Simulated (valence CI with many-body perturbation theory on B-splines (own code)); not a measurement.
No80+ in three bases

Calculated by configuration interaction combined with many-body perturbation theory (CI+MBPT): four valence electrons over a frozen Dirac-Fock core [Ar], a basis of 7 s, 7 p, 8 d, 6 f, 4 g, 1 h functions for each j, with the one-electron correlation potential Σ1 (screened to all orders), the two-electron term Σ2, the three-electron term Σ3, Breit, model QED; selected single and double excitations, second order for the rest, scaled by the run's own slope (own B-spline code, finite nucleus).

The last digits are not significant, and no measured levels were compared; by estimate large intervals hold to a few tenths of a per cent, small ones and those within an open d or f shell to about a per cent. Only levels of the ground parity were solved; by the run's estimate the other parity begins above the list, which can be wrong where configurations are misplaced.

The reference run has the lowest level (3d3/2^4) J=0 and an ionisation energy of 11201.6 eV. Its largest variational space holds 9900 state functions.

Levels are named by their leading jj configuration (3d3/2^4 stands for four electrons in 3d with j = 3/2), which in mixed levels can hold well under half, so a name can repeat and another be missing.

Changed runs:
A. basis 6 s, 6 p, 5 d, 5 f, 1 g
B. basis 5 s, 5 p, 4 d, 4 f

Excitation energies of the reference run in cm⁻¹, and shifts in cm⁻¹:

```json
{"Level": "(3d3/2^3 3d5/2) J=1", "Reference": "2537180", "A": "-241", "B": "-413"}
{"Level": "(3d3/2^3 3d5/2) J=4", "Reference": "2657440", "A": "+64", "B": "+352"}
{"Level": "(3d3/2^3 3d5/2) J=2", "Reference": "2729940", "A": "+0.4", "B": "+544"}
{"Level": "(3d3/2^3 3d5/2) J=3", "Reference": "2763460", "A": "+22", "B": "+583"}
{"Level": "Ionisation energy (eV)", "Reference": "11201.6", "A": "-0.076", "B": "-0.13"}
```

Timing: 3 timed runs behind this took 13 to 19 s of wall time each, on one thread of Arm Neoverse V1. The hosts were shared with other jobs, which can slow a run.
